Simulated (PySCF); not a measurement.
The aim was a calculation of C3H10SeSi (SMILES CC(C)[Se][SiH3]), singlet, geometry from GFN2-xTB with CASSCF(2,3)/STO-3G (PySCF).

Here is a job for PySCF.
```python
from pyscf import gto, scf, mcscf
import numpy

mol = gto.M(
    atom='''
Se   -0.368965   -0.250223    0.703345
C     1.186391   -0.388725   -0.563733
C     2.224801   -1.312980    0.045100
C     1.751754    0.986318   -0.863077
H     0.767671   -0.836060   -1.470832
H     3.052009   -1.450575   -0.649873
H     2.612908   -0.889466    0.969906
H     1.790647   -2.285986    0.267955
H     1.002272    1.628772   -1.322340
H     2.594414    0.895733   -1.547757
H     2.101390    1.458988    0.053047
Si   -1.851278    0.804936   -0.654041
H    -1.668331    0.268497   -2.001128
H    -1.604662    2.246352   -0.658205
H    -3.163276    0.494564   -0.107676
''',
    basis='sto-3g',
    charge=0,
    spin=0,
    verbose=3,
)

mf = scf.RHF(mol)
mf.kernel()
mc = mcscf.CASSCF(mf, 2, 3)
mc.fix_spin_(ss=0.0)
mc.kernel()
occ = numpy.linalg.eigvalsh(mc.fcisolver.make_rdm1(mc.ci, mc.ncas, mc.nelecas))[::-1]
ss = mc.fcisolver.spin_square(mc.ci, mc.ncas, mc.nelecas)[0]
print('natural occupations', occ.round(4), ' <S^2>', round(ss, 4))
```

What the program printed (banner, timings and long lists left out):

```
converged SCF energy = -2777.24379245434
Traceback (most recent call last):
  File "input.py", line 32, in <module>
  File "site-packages/pyscf/mcscf/mc1step.py", line 870, in kernel
  File "site-packages/pyscf/mcscf/casci.py", line 875, in check_sanity
  File "site-packages/pyscf/mcscf/casci.py", line 825, in ncore
AssertionError
```

### Question
Why isn't this the intended calculation, and what should change?

### Answer
The numbers of orbitals and electrons are swapped; PySCF takes orbitals first. The run stops with an error: `AssertionError`. Mend: CASSCF(mf, 3, 2).
```diff
 mf.kernel()
-mc = mcscf.CASSCF(mf, 2, 3)
+mc = mcscf.CASSCF(mf, 3, 2)
 mc.fix_spin_(ss=0.0)
```
The mended run converges to -2777.25371 Eh.
